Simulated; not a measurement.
One change: `[CH3][Mg][O][SiH3]` becomes `C[O][Mg][CH3]`.

PBE0-D4/def2-TZVP geometries, multiplicity 1. Each molecule was computed in one conformer, which needn't be the lowest.

```json
{"property": "LUMO energy (PBE/def2-TZVPP) / eV", "`[CH3][Mg][O][SiH3]`": "-1.75"}
{"property": "HOMO–LUMO gap (ωB97M-V/def2-TZVPP) / eV", "`[CH3][Mg][O][SiH3]`": "9.96"}
{"property": "size of the dipole moment (B3LYP/def2-TZVPP) / D", "`[CH3][Mg][O][SiH3]`": "2.11"}
{"property": "HOMO–LUMO gap (B3LYP/def2-TZVPP) / eV", "`[CH3][Mg][O][SiH3]`": "6.03"}
{"property": "size of the dipole moment (ωB97M-V/def2-TZVPP) / D", "`[CH3][Mg][O][SiH3]`": "2.07"}
{"property": "HOMO–LUMO gap (PBE0/def2-TZVPP) / eV", "`[CH3][Mg][O][SiH3]`": "6.51"}
```

(1) Give the same properties after the change, and the shifts. (Best estimate.)

## Answers

(1) The calculation gave: 
```csv
property,`C[O][Mg][CH3]`,shift
LUMO energy (PBE/def2-TZVPP) / eV,-1.44,0.31
HOMO–LUMO gap (ωB97M-V/def2-TZVPP) / eV,9.83,-0.13
size of the dipole moment (B3LYP/def2-TZVPP) / D,0.42,-1.69
HOMO–LUMO gap (B3LYP/def2-TZVPP) / eV,5.74,-0.29
size of the dipole moment (ωB97M-V/def2-TZVPP) / D,0.36,-1.71
HOMO–LUMO gap (PBE0/def2-TZVPP) / eV,6.23,-0.28
```

With PBE0 the HOMO rises by 0.57 eV and the LUMO rises by 0.29 eV, so the gap narrows by about 0.28 eV. PBE moves the HOMO by 0.92 eV and ωB97M-V by 0.39 eV. Dipoles are sizes alone; their direction can turn.

B3LYP here is the variant with VWN-RPA as its local correlation; programs differ in this.

Positive LUMOs are unbound, so they and the gaps depend on the basis.

Wall times of runs on species here (10 atoms): PBE0-D4/def2-TZVPP single point (2 runs), 2.7 to 3.2 s each; B97M-V/def2-TZVPP single point (2 runs), 7.5 to 13 s each; wB97M-V/def2-TZVPP single point (2 runs), 12 to 14 s each; PBE0-D4/def2-TZVP relaxation (2 runs), 16 to 24 s each; PBE0-D4/def2-TZVP vibrational analysis (2 runs), 2.2 to 2.4 min each. They ran on 2 threads (processor not recorded). The program was a development build.
